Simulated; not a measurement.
Cm I, 96 electrons, occupied as [Rn] 5f7.25 6d0.75 7s2 (fractional occupations, a model configuration).

All-electron calculation, scalar-relativistic Kohn-Sham, TASK exchange with Perdew-Wang LDA correlation, spin-polarised, spherical densities, finite nucleus; open shells are filled with parallel spins first (spin-orbit coupling, left out, can overturn this in heavy ions); meta-GGA in the generalised Kohn-Sham scheme; Fermi nuclear charge, rms radius 5.8153 fm. Program: a radial shooting solver on a logarithmic mesh with Libxc functionals.

Energy parts (eV):
part                       energy
total                  -849021.15
kinetic                1015996.84
electron-nucleus      -2165257.14
Hartree                 314020.30
exchange-correlation    -13781.14

Orbitals (lengths in bohr, moments of r in powers of bohr; r(max) is where P^2 peaks):
orbital  occ.  eigenvalue (eV)    r(max)
1s down     1        -128857.7  0.007510
1s up       1        -128857.7  0.007510
2s up       1        -24544.23   0.04520
2s down     1        -24544.20   0.04520
2p up       3        -20085.54   0.03909
2p down     3        -20085.51   0.03909
3s up       1        -6302.509    0.1283
3s down     1        -6301.358    0.1283
3p up       3        -5074.260    0.1321
3p down     3        -5073.036    0.1321
3d up       5        -4071.780    0.1082
3d down     5        -4070.804    0.1082
4s up       1        -1656.954    0.2851
4s down     1        -1656.251    0.2851
4p up       3        -1254.711    0.3066
4p down     3        -1254.149    0.3067
4d up       5        -871.8417    0.3092
4d down     5        -871.1835    0.3093
4f up       7        -474.5069    0.2664
4f down     7        -473.3494    0.2665
5s up       1        -381.0695    0.5870
5s down     1        -377.8629    0.5857
5p up       3        -253.9091    0.6542
5p down     3        -249.4859    0.6521
5d up       5        -125.2496    0.7337
5d down     5        -119.5348    0.7297
6s up       1         -60.2577     1.236
6s down     1         -54.8303     1.245
6p up       3         -28.7695     1.480
6p down     3         -24.4893     1.503
5f up       7          -7.8900    0.9179
7s up       1          -5.1459     3.286
7s down     1          -3.8838     3.630
6d up    0.75          -2.0263     2.131
5f down  0.25          -1.5408    0.9111

The highest occupied level is 5f down at -1.541 eV. The electron density at the nucleus is 9.709e+06 e/bohr^3 (large components only). Spin moment in Bohr magnetons: 7.5. Summed over all electrons, <r^2> = 97.63 bohr^2, which gives a Langevin (diamagnetic) susceptibility term of -77.3 x 10^-6 cm^3/mol.

Empty levels of this run are not shown, since the potential may be unsettled where no density lies.

Run time: the run behind this took 0.45 s on one thread (processor not recorded).
